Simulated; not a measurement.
Someone proposes this structure and relaxes it. C2H10OSi2 (intended: SMILES COC[SiH2][SiH3]), torsions set: C1-O2-C3-Si4 = -60 deg, O2-C3-Si4-Si5 = 120 deg, H6-C1-O2-C3 = 60 deg.

```xyz
15

C     -0.3017    -1.7304    -1.0270
O     -1.5434    -1.0851    -0.8587
C     -1.3219     0.2651    -0.5189
Si    -0.3484     0.3333     1.0720
Si     1.5827     1.3970     0.7160
H      0.3030    -1.6917    -0.0936
H     -0.4371    -2.7836    -1.3598
H      0.2677    -1.1999    -1.8175
H     -2.2838     0.7983    -0.3495
H     -0.7256     0.7855    -1.3015
H     -0.0775    -1.0337     1.5406
H     -1.1243     1.0580     2.0891
H      1.3058     2.7623     0.2458
H      2.3539     0.6736    -0.3058
H      2.3506     1.4514     1.9687
```
Charge 0, spin multiplicity 1.

**Question.** Describe the outcome of relaxing it with PBE0/def2-TZVP, restricted.

**Answer.** After 39 energy evaluations the energy has fallen by 10.4 kcal/mol and the intended bonds are there. The end point (C1): minimum. The set torsions now read -84, 65, 63°.

Final geometry:
Distances (Å): C1–O2 1.400, C1–H6 1.099, C1–H7 1.090, C1–H8 1.099, O2–C3 1.409, C3–Si4 1.912, C3–H9 1.095, C3–H10 1.101, Si4–Si5 2.344, Si4–H11 1.489, Si4–H12 1.493, Si5–H13 1.490, Si5–H14 1.489, Si5–H15 1.489; angles (°): O2–C1–H6 112.3, O2–C1–H7 107.4, O2–C1–H8 111.4, H6–C1–H7 108.4, H6–C1–H8 108.3, H7–C1–H8 109.0, C1–O2–C3 113.4, O2–C3–Si4 115.7, O2–C3–H9 106.6, O2–C3–H10 111.1, Si4–C3–H9 106.3, Si4–C3–H10 110.2, H9–C3–H10 106.5, C3–Si4–Si5 116.5, C3–Si4–H11 109.0, C3–Si4–H12 106.2, Si5–Si4–H11 109.1, Si5–Si4–H12 107.6, H11–Si4–H12 108.1, Si4–Si5–H13 110.5, Si4–Si5–H14 111.5, Si4–Si5–H15 110.1, H13–Si5–H14 108.1, H13–Si5–H15 108.3, H14–Si5–H15 108.3.

Another start of this set ends 2.12 kcal/mol lower at this level (same bonds; that end against this one: another conformation, C–O–C–Si torsions 179° against -84°; C1). Bonds are judged by distance (1.2 times the sum of covalent radii, 1.32 for bridging hydrogen, 1.5 where pieces are held stiffly; atoms across a flat four-ring of two O, N, S or halogen bridges, and doubly bridged s-block atoms, are not joined).
